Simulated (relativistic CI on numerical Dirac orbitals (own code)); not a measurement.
**Am LXX: sensitivity of the levels to the model**

Base calculation: Dirac-Coulomb-Breit CI, KLI orbitals optimised for each configuration, model QED (radiative potential, 1s self-energy scaled to tabulated hydrogen-like ionisation energies), unscaled Slater integrals.

Configuration list (outside the closed core [Ne]): 3s²3p⁶3d⁸, 3s²3p⁵3d⁹, 3s²3p⁴3d¹⁰, 3s3p⁶3d⁹, 3p⁶3d¹⁰, 3s3p⁵3d¹⁰, 3s²3p⁶3d⁷4s, 3s²3p⁶3d⁷4p, 3s²3p⁴3d⁹4s, 3s²3p⁶3d⁷4d, 3s²3p⁵3d⁸4s, 3s²3p⁴3d⁹4p, 3s²3p⁶3d⁷4f, 3s²3p⁴3d⁹4d, 3s²3p⁵3d⁸4p, 3s3p⁵3d⁹4s. Levels of other configurations are missing.

The lowest level and the first level of each name with at least 55 % of one term (blank where a level has no safe partner in the second run):

```tsv
Level	Base (eV)	Shift (eV)
3s²3p⁶3d⁸ ³F4	0.00	0.00
3s²3p⁶3d⁸ ¹S0	42.21	+2.05
3s²3p⁶3d⁸ ³F3	219.66	-0.09
3s²3p⁶3d⁸ ¹G4	239.07	-0.08
3s²3p⁶3d⁸ ³P1	241.28	+0.40
3s²3p⁶3d⁸ ³F2	449.22	+0.13
3s²3p⁶3d⁸ ³P0	483.52	+1.37
3s²3p⁵3d⁹ ³F°4	730.14	+0.30
3s²3p⁵3d⁹ ³D°3	766.47	+1.00
3s²3p⁵3d⁹ ¹P°1	782.00	+1.94
3s²3p⁵3d⁹ ³P°0	982.13	+1.01
3s²3p⁴3d¹⁰ ³P2	1506.45	+0.30
3s²3p⁴3d¹⁰ ¹S0	1536.02	-1.35
3s²3p⁵3d⁹ ³F°2	2063.14	+0.54
```

At this charge energies of transitions that change n are usually good to better than 1 %, and those within a shell (Δn = 0) to a few per cent.

**Question.** One thing was changed in a second run, which moved the levels as shown. Which?
A. Breit term removed
B. QED terms removed
C. P86 correlation estimate
D. configuration mixing switched off

**Answer.** D. Configuration mixing switched off. Without mixing, levels that were pushed by configurations of the same parity and J return to their single-configuration places.

LS names give the leading component of a level, which can be under half, so a name can repeat, a term be missing and a line seem to break the LS rules.

Of two timed runs behind this, the shorter took 0.67 s of wall time and the longer 0.7 s, on one thread (processor not recorded).
